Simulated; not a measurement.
Neutral seaborgium inside a hard spherical wall (all orbitals vanish at R), configuration held at [Rn] 5f14 6d4 7s2 and not refilled when levels cross. Calculated with a radial shooting solver on a logarithmic mesh with Libxc functionals: scalar-relativistic Kohn-Sham, PBEsol, spin-polarised, spherical densities, finite nucleus; open shells are filled with parallel spins first (spin-orbit coupling, left out, can overturn this in heavy ions); Fermi nuclear charge, rms radius 5.97 fm (estimated from 0.836 A^(1/3) + 0.57 fm). Eigenvalues in eV for spin up, with the zero of energy where the potential of the charges vanishes at infinity; a dash marks a level that is unbound or too diffuse for the functional's potential to be trusted. A positive occupied level is held by the wall or, in an anion where self-interaction has pushed it up, behind a barrier. The pressure on the wall is -dE/dV.

R (bohr)  E (hartree)  kinetic (hartree)    e(6p)    e(5f)   e(7s)   e(6d)  e(7p, empty)  e(7d, empty)  pressure (GPa)
free      -40445.3730          51230.113  -40.767  -29.540  -7.502  -4.419        -1.379             -               0
12        -40445.3729          51230.114  -40.763  -29.537  -7.499  -4.416        -1.344         1.974        0.000515
5         -40445.2035          51231.142  -37.527  -26.102  -4.440  -1.460         4.984        19.111            20.8
3.5       -40444.0106          51236.525  -29.327  -16.835   8.600   7.922        26.839        55.310             395
3         -40442.3291          51243.740  -22.632   -9.136  23.409  16.969        49.438        87.261            1350
2.5       -40437.7168          51263.057   -9.005    5.662  57.719  36.265        97.462        149.56            5720
1.5       -40357.3430          51558.103   148.55   125.72  435.99  246.83        552.79        668.74          277000

Time and hardware: 7 timed runs behind this needed 0.31 to 0.39 s of wall time each (median 0.33 s), on one thread (processor not recorded).
